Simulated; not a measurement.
Ionisation ladder of francium, from Fr70+ to Fr75+. Each ion is in the ground configuration listed by NIST, and IE = E(next ion) - E(this ion). All-electron calculation, Dirac Kohn-Sham, BLYP, spin-unpolarised, spherical densities, finite nucleus; open shells fill j = l - 1/2 first; Fermi nuclear charge, rms radius 5.6951 fm. Program: a radial shooting solver on a logarithmic mesh with Libxc functionals.

| species | configuration | IE, Delta-SCF (eV) | -e(HOMO) (eV) | HOMO | <r> HOMO (bohr) | IE, NIST (eV) | kind | error (eV) |
|---|---|---|---|---|---|---|---|---|
| Fr70+ | [Ne] 3s2 3p5 | 8662.1 | 8586.8 | 3p3/2 | 0.154 | 8640 | theory | +22.1 |
| Fr71+ | [Ne] 3s2 3p4 | 8813.0 | 8737.5 | 3p3/2 | 0.154 | 8800 | theory | +13.0 |
| Fr72+ | [Ne] 3s2 3p3 | 8964.2 | 8888.6 | 3p3/2 | 0.153 | 8950 | theory | +14.2 |
| Fr73+ | [Ne] 3s2 3p2 | 9931.2 | 9847.7 | 3p1/2 | 0.139 | 9890 | theory | +41.2 |
| Fr74+ | [Ne] 3s2 3p1 | 10098.0 | 10014.7 | 3p1/2 | 0.138 | 10070 | theory | +28.0 |
| Fr75+ | [Ne] 3s2 | 10460.5 | 10384.5 | 3s1/2 | 0.147 | 10420 | theory | +40.5 |

Reference values: NIST Atomic Spectra Database (exp. = measured, semi-emp. = semi-empirical, theory = theoretical value adopted there). The ionisation energy per charge of the ion left behind rises most, in proportion, at Fr73+ ([Ne] 3s2 3p2), from 122.80 to 134.21 eV. Spin polarisation and multiplet splitting are left out, so open shells lie too high by an amount that depends on their filling.

Beside tabulated values, note that spin-unpolarised runs miss the spin-polarisation part of the exchange energy of open shells.

Time and hardware: 7 timed runs behind this needed 0.06 to 5.3 s of wall time each (median 0.07 s), on one thread (processor not recorded).
